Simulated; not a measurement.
(Me2Ga-mu-SMe)2 (C₆H₁₈Ga₂S₂). The state is a singlet with charge 0. Geometry PBE-D4/def2-SVP.

```xyz
28

Ga    0.5956    1.1820   -0.9900
C     1.3356    0.5938   -2.7337
C     0.4687    3.0258   -0.2700
S    -1.5928    0.1405   -0.7753
C    -2.5669    1.3985    0.1412
Ga   -0.5835   -1.1809    1.0008
C    -0.4832   -3.0442    0.3288
C    -1.3033   -0.5336    2.7319
S     1.6155   -0.1721    0.7538
C     2.5473   -1.4379   -0.1955
H     0.9012    1.2073   -3.5496
H     2.4383    0.7152   -2.7642
H     1.0963   -0.4678   -2.9444
H     0.1817    3.0297    0.8005
H     1.4531    3.5294   -0.3587
H    -0.2751    3.6271   -0.8322
H    -3.4856    0.9189    0.5280
H    -1.9946    1.8270    0.9839
H    -2.8468    2.2066   -0.5605
H     0.2431   -3.6453    0.9134
H    -1.4777   -3.5269    0.4187
H    -0.1852   -3.0797   -0.7380
H    -2.4048   -0.6549    2.7824
H    -0.8563   -1.1170    3.5626
H    -1.0628    0.5350    2.9013
H     2.8085   -2.2683    0.4871
H     1.9572   -1.8321   -1.0428
H     3.4764   -0.9763   -0.5794
```

(1) Estimate the orbital energies around the gap (eV) with PBE-D4/def2-SVP, PBE-D4/def2-TZVP, r2SCAN-D4/def2-TZVP, r2SCANh-D4/def2-TZVP, PBE0-D4/def2-SVP.

Answers

(1) 
```json
{"orbital": "HOMO−13", "PBE-D4/def2-SVP": "-9.25", "PBE-D4/def2-TZVP": "-9.36", "r2SCAN-D4/def2-TZVP": "-9.73", "r2SCANh-D4/def2-TZVP": "-10.28", "PBE0-D4/def2-SVP": "-10.81"}
{"orbital": "HOMO−12", "PBE-D4/def2-SVP": "-9.24", "PBE-D4/def2-TZVP": "-9.34", "r2SCAN-D4/def2-TZVP": "-9.72", "r2SCANh-D4/def2-TZVP": "-10.27", "PBE0-D4/def2-SVP": "-10.79"}
{"orbital": "HOMO−11", "PBE-D4/def2-SVP": "-9.09", "PBE-D4/def2-TZVP": "-9.19", "r2SCAN-D4/def2-TZVP": "-9.57", "r2SCANh-D4/def2-TZVP": "-10.11", "PBE0-D4/def2-SVP": "-10.63"}
{"orbital": "HOMO−10", "PBE-D4/def2-SVP": "-9.06", "PBE-D4/def2-TZVP": "-9.17", "r2SCAN-D4/def2-TZVP": "-9.54", "r2SCANh-D4/def2-TZVP": "-10.09", "PBE0-D4/def2-SVP": "-10.61"}
{"orbital": "HOMO−9", "PBE-D4/def2-SVP": "-9.06", "PBE-D4/def2-TZVP": "-9.17", "r2SCAN-D4/def2-TZVP": "-9.54", "r2SCANh-D4/def2-TZVP": "-10.09", "PBE0-D4/def2-SVP": "-10.61"}
{"orbital": "HOMO−8", "PBE-D4/def2-SVP": "-9.02", "PBE-D4/def2-TZVP": "-9.13", "r2SCAN-D4/def2-TZVP": "-9.50", "r2SCANh-D4/def2-TZVP": "-10.04", "PBE0-D4/def2-SVP": "-10.56"}
{"orbital": "HOMO−7", "PBE-D4/def2-SVP": "-8.88", "PBE-D4/def2-TZVP": "-8.95", "r2SCAN-D4/def2-TZVP": "-9.30", "r2SCANh-D4/def2-TZVP": "-9.80", "PBE0-D4/def2-SVP": "-10.31"}
{"orbital": "HOMO−6", "PBE-D4/def2-SVP": "-8.21", "PBE-D4/def2-TZVP": "-8.29", "r2SCAN-D4/def2-TZVP": "-8.58", "r2SCANh-D4/def2-TZVP": "-9.07", "PBE0-D4/def2-SVP": "-9.57"}
{"orbital": "HOMO−5", "PBE-D4/def2-SVP": "-6.77", "PBE-D4/def2-TZVP": "-6.82", "r2SCAN-D4/def2-TZVP": "-7.11", "r2SCANh-D4/def2-TZVP": "-7.55", "PBE0-D4/def2-SVP": "-8.03"}
{"orbital": "HOMO−4", "PBE-D4/def2-SVP": "-6.73", "PBE-D4/def2-TZVP": "-6.81", "r2SCAN-D4/def2-TZVP": "-7.09", "r2SCANh-D4/def2-TZVP": "-7.55", "PBE0-D4/def2-SVP": "-8.03"}
{"orbital": "HOMO−3", "PBE-D4/def2-SVP": "-6.44", "PBE-D4/def2-TZVP": "-6.51", "r2SCAN-D4/def2-TZVP": "-6.77", "r2SCANh-D4/def2-TZVP": "-7.22", "PBE0-D4/def2-SVP": "-7.71"}
{"orbital": "HOMO−2", "PBE-D4/def2-SVP": "-6.35", "PBE-D4/def2-TZVP": "-6.43", "r2SCAN-D4/def2-TZVP": "-6.69", "r2SCANh-D4/def2-TZVP": "-7.15", "PBE0-D4/def2-SVP": "-7.63"}
{"orbital": "HOMO−1", "PBE-D4/def2-SVP": "-5.83", "PBE-D4/def2-TZVP": "-5.90", "r2SCAN-D4/def2-TZVP": "-6.15", "r2SCANh-D4/def2-TZVP": "-6.57", "PBE0-D4/def2-SVP": "-7.02"}
{"orbital": "HOMO", "PBE-D4/def2-SVP": "-5.76", "PBE-D4/def2-TZVP": "-5.85", "r2SCAN-D4/def2-TZVP": "-6.11", "r2SCANh-D4/def2-TZVP": "-6.54", "PBE0-D4/def2-SVP": "-6.97"}
{"orbital": "LUMO", "PBE-D4/def2-SVP": "-0.55", "PBE-D4/def2-TZVP": "-0.91", "r2SCAN-D4/def2-TZVP": "-0.66", "r2SCANh-D4/def2-TZVP": "-0.36", "PBE0-D4/def2-SVP": "0.27"}
{"orbital": "LUMO+1", "PBE-D4/def2-SVP": "0.07", "PBE-D4/def2-TZVP": "-0.40", "r2SCAN-D4/def2-TZVP": "0.00", "r2SCANh-D4/def2-TZVP": "0.30", "PBE0-D4/def2-SVP": "0.89"}
{"orbital": "LUMO+2", "PBE-D4/def2-SVP": "0.18", "PBE-D4/def2-TZVP": "-0.14", "r2SCAN-D4/def2-TZVP": "0.20", "r2SCANh-D4/def2-TZVP": "0.52", "PBE0-D4/def2-SVP": "0.98"}
{"orbital": "LUMO+3", "PBE-D4/def2-SVP": "0.21", "PBE-D4/def2-TZVP": "-0.08", "r2SCAN-D4/def2-TZVP": "0.24", "r2SCANh-D4/def2-TZVP": "0.53", "PBE0-D4/def2-SVP": "1.17"}
{"orbital": "LUMO+4", "PBE-D4/def2-SVP": "0.32", "PBE-D4/def2-TZVP": "0.00", "r2SCAN-D4/def2-TZVP": "0.35", "r2SCANh-D4/def2-TZVP": "0.61", "PBE0-D4/def2-SVP": "1.25"}
{"orbital": "LUMO+5", "PBE-D4/def2-SVP": "0.85", "PBE-D4/def2-TZVP": "0.37", "r2SCAN-D4/def2-TZVP": "0.99", "r2SCANh-D4/def2-TZVP": "1.21", "PBE0-D4/def2-SVP": "1.68"}
```

Wall times with 28 atoms in the input: PBE-D4/def2-SVP single point, 8.5 s; PBE0-D4/def2-SVP single point, 14 s; PBE-D4/def2-TZVP single point, 18 s; r2SCAN-D4/def2-TZVP single point, 28 s; r2SCANh-D4/def2-TZVP single point, 59 s. They ran on 4 threads of Arm Neoverse V1. Launch command: `dft run in.yaml --threads 4 --pin off --events-out ev --progress --plain --max-ram 6963MiB`. This isn't a like-for-like benchmark. The hosts were shared with other jobs. The program was a development build.
